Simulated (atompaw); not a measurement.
# Mo (Z = 42): PAW (atompaw) pseudisation with LDA (PW92), scalar-relativistic reference atom.

Input for atompaw 4.2.0.5:

```
Mo 42
LDA-PW scalarrelativistic loggrid 1500 logderivrange -7 5 301
5 5 4 0 0 0
5 0 0.5
5 1 0
4 2 5.5
0 0 0
c
c
c
v
v
c
c
v
v
c
v
2
1.80 1.75 1.25 1.50
n
n
y
1.75
n
bloechl besselshape
3 0 ultrasoft
PWSCFOUT
UPFDX 0.0125d0 UPFXMIN -7.d0 UPFZMESH 42.d0
END
```

Command:

```bash
atompaw < Mo.input > Mo.log
```

The program printed (summary file):

```
Completed calculations for Mo (AE)

 Exchange-correlation type: LDA, Perdew-Wang correlation

 Radial integration grid is logarithmic
 r0 =   2.0453037E-04 h =   8.5902757E-03   n =      1500 rmax =   8.0000000E+01

 Scalar relativistic calculation

 AEatom converged in  32 iterations
   nz     =  42.00
   delta  =       3.167209325608E-15

 All Electron Orbital energies:
  n  l      occupancy      energy
  1  0      2.0000000E+00 -1.4548361E+03
  2  0      2.0000000E+00 -2.0544677E+02
  3  0      2.0000000E+00 -3.4854942E+01
  4  0      2.0000000E+00 -4.6521439E+00
  5  0      5.0000000E-01 -2.9361812E-01
  2  1      6.0000000E+00 -1.8379570E+02
  3  1      6.0000000E+00 -2.7760205E+01
  4  1      6.0000000E+00 -2.7571406E+00
  5  1      0.0000000E+00 -7.3240094E-02
  3  2      1.0000000E+01 -1.6177453E+01
  4  2      5.5000000E+00 -2.3247840E-01

 Total energy
   Total                    :    -8088.81600839288240

 ---
 Completed calculations for Mo (SC)

 Exchange-correlation type: LDA, Perdew-Wang correlation

 Radial integration grid is logarithmic
 r0 =   2.0453037E-04 h =   8.5902757E-03   n =      1500 rmax =   8.0000000E+01

 Scalar relativistic calculation

 SCatom converged in   4 iterations
   nz     =  42.00
   delta  =       1.119756102893E-15

 Valence Electron Orbital energies:
  n  l      occupancy      energy
   4  0      2.0000000E+00 -4.6521439E+00
   5  0      5.0000000E-01 -2.9361812E-01
   4  1      6.0000000E+00 -2.7571406E+00
   5  1      0.0000000E+00 -7.3240097E-02
   4  2      5.5000000E+00 -2.3247839E-01

 Total energy
   Total                    :    -8088.81600839234943
   Valence                  :     -354.57121491836381

 PAW parameters:
       lmax =            2
         rc =    1.8105028958801881
        irc =         1059
   rc_shape =    1.7644356134583645
    rc_vloc =    1.2512866160545493
    rc_core =    1.5116269589241862
   Vloc: Non norm-conserving form with l= 3;e=   0.0000E+00
   Projector type: Bloechl + Gram-Schmidt ortho.
   Bessel compensation charge shape zeroed at   1.7644E+00

 Number of basis functions     6
 No.   n  nodes  l      Energy         Cp coeff         Occ
  1    4    3    0   -0.4652144E+01 -0.2218463E+02  0.2000000E+01
  2    5    4    0   -0.2936181E+00 -0.2718494E+02  0.5000000E+00
  3    4    2    1   -0.2757141E+01 -0.1430193E+02  0.6000000E+01
  4    5    3    1   -0.7324010E-01 -0.1700707E+02  0.0000000E+00
  5    4    1    2   -0.2324784E+00 -0.7258503E+01  0.5500000E+01
  6  999    2    2    0.1750000E+01  0.3006806E+02  0.0000000E+00

 Eigenvalues of overlap operator (in the basis of projectors):
    1        1.78229219E-02
    2        7.01711893E-02
    3        3.64583466E-01
    4        8.42166249E-01
    5        1.75973423E+00
    6        9.52445801E+00

 Orbital leakage outside PAW augmentation regions
   orb  is_core?  %out_of_sphere
   1 0    T           0.00
   2 0    T           0.00
   3 0    T           0.00
   4 0    F           5.05
   5 0    F          94.88
   2 1    T           0.00
   3 1    T           0.00
   4 1    F          11.10
   5 1    F          98.18
   3 2    T           0.00
   4 2    F          50.93

 Summary of PAW energies
   Total valence energy     :   -354.57121976916892
   Smooth energy            :    -29.51996048588165
   One center               :   -325.05125928328727
   Smooth kinetic           :    104.13477410929197
   Vloc energy              :   -118.04922318875785
   Smooth exch-corr         :    -39.04834365046948
   One-center xc            :   -199.47429293927468
```

The run took about 7.5 s on one core of a shared server CPU.
